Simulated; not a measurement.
Dispersion coefficients C6 (hartree bohr^6) between ground-configuration atoms and ions, from the Casimir-Polder integral (3/pi) of alpha_A(iw) alpha_B(iw). Method: scalar-relativistic Kohn-Sham, LDA (Slater exchange, Perdew-Wang correlation), spin-polarised, spherical densities, finite nucleus; open shells are filled with parallel spins first (spin-orbit coupling, left out, can overturn this in heavy ions); Fermi nuclear charge, rms radius of each element as measured or else 0.836 A^(1/3) + 0.57 fm; computed with a radial shooting solver on a logarithmic mesh with Libxc functionals. Response by self-consistent Sternheimer equations with the Hartree and adiabatic LDA kernel, the relativistic mass of each level held fixed and spin-orbit coupling left out. For heavy and open-shell atoms this level of theory can miss by tens of per cent.

C6,Be,Sg+,Ca,Co,Bh,Lr+,Sc2+
Be,263.7,,,,,,
Sg+,287.2,377.8,,,,,
Ca,704.7,727.5,1953,,,,
Co,323.8,375.7,851.2,405.7,,,
Bh,394.3,498.9,1011,508.8,663.9,,
Lr+,335.6,416.1,867.2,430.0,555.8,466.9,
Sc2+,47.51,71.42,118.1,65.37,92.04,76.03,14.87

Static polarisabilities (bohr^3): Be ([He] 2s2) 43.78, Sg+ ([Rn] 5f14 6d3 7s2) 34.99, Ca ([Ar] 4s2) 146.5, Co ([Ar] 3d7 4s2) 49.20, Bh ([Rn] 5f14 6d5 7s2) 51.93, Lr+ ([Rn] 5f14 7s2) 45.87, Sc2+ ([Ar] 3d1) 5.035. The combination rule 2 Ca Cb / ((alpha_b/alpha_a) Ca + (alpha_a/alpha_b) Cb) gives 1011 for Bh-Ca, against 1011 from the integral.

Run times: 7 timed runs behind this needed 0.19 to 2.7 s of wall time each (median 0.91 s), on one thread (processor not recorded).
